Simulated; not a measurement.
Question: Am XLIX, configuration [Kr] 4d10 4f1 (the NIST ground configuration). Calculated with a radial shooting solver on a logarithmic mesh with Libxc functionals: Dirac Kohn-Sham, PBE, spin-unpolarised, spherical densities, finite nucleus; open shells fill j = l - 1/2 first; Fermi nuclear charge, rms radius 5.9048 fm.

Spin-orbit splittings of the eigenvalues, e(l+1/2) - e(l-1/2), with zeta = 2 splitting/(2l+1) and mean radii in bohr:

shell  occ.  splitting (eV)  zeta (eV)  <r> j=l-1/2  <r> j=l+1/2
2p        6            4494       2996      0.04333      0.05397
3p        6            1060      706.7       0.1306       0.1491
3d       10               ?          ?       0.1283       0.1337
4p        6           329.1      219.4       0.2830       0.3123
4d       10           64.77      25.91       0.3007       0.3087
4f        1           19.86      5.673       0.2806       0.2841

Estimate the 3d splitting.

Answer: 211.6 eV (zeta = 84.64 eV).

The calculation behind this took 0.1 s of wall time on one thread (processor not recorded).
